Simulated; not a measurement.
Stretching the Sn1–H2 bond in CH4OSn (SMILES C[O][SnH]) (multiplicity 1 held, fragments rigid). Energies count from the point at 1.803 Å.
Geometry at that point (charge 0, multiplicity 1):
| atom | x (Å) | y (Å) | z (Å) |
|---|---|---|---|
| Sn | -0.2559 | -0.3540 | 0.4797 |
| H | -1.2954 | -0.7768 | -0.9320 |
| O | 0.8827 | 0.8922 | -0.5659 |
| C | 0.7858 | 1.2266 | -1.9346 |
| H | 0.6295 | 2.3050 | -2.0404 |
| H | 1.7204 | 0.9698 | -2.4438 |
| H | -0.0383 | 0.7038 | -2.4332 |

Restricted levels (R-, RO-) in cc, def2 and unpolarised 6-31G sets keep to the state of the molecule at rest. Unrestricted levels (U-) break spin symmetry where that is lower. Curves can end on different states.

Frozen-core correlation. Filled d and f shells under p-block atoms count as core.

The values were computed with an electronic-structure code (Gaussian basis) for Hartree–Fock, density functionals and correlated methods. Each number belongs to the level named beside it. In def2 rows elements past Kr take small-core potentials, without spin–orbit coupling.

Q: One of these levels gives 3.242 eV for the energy at R = 5.771 Å. Which one is it?
(A) R-HF/def2-TZVPP
(B) U-r2SCAN/def2-TZVPP
(C) R-PBE/def2-TZVPP
(D) R-CCSD/def2-TZVPP

A: D, R-CCSD/def2-TZVPP. The others give 5.641 (R-HF/def2-TZVPP), 3.668 (R-PBE/def2-TZVPP), 2.828 (U-r2SCAN/def2-TZVPP). With the bond pulled this far apart, CCSD on a closed-shell reference ends too high, as do R-HF and R-PBE: the 3.242 eV reflects a failure of the method and is not the true energy of the Sn–H bond.

Doubts at one or more of the structures used: a restricted determinant that unrestricted orbitals would lower (R-HF/def2-TZVPP, R-PBE/def2-TZVPP, R-CCSD/def2-TZVPP); a spin-contaminated determinant (U-r2SCAN/def2-TZVPP); other coupled-cluster roots lie near (R-CCSD/def2-TZVPP); T1 above 0.05 (R-CCSD/def2-TZVPP).

The program is an electronic-structure code.
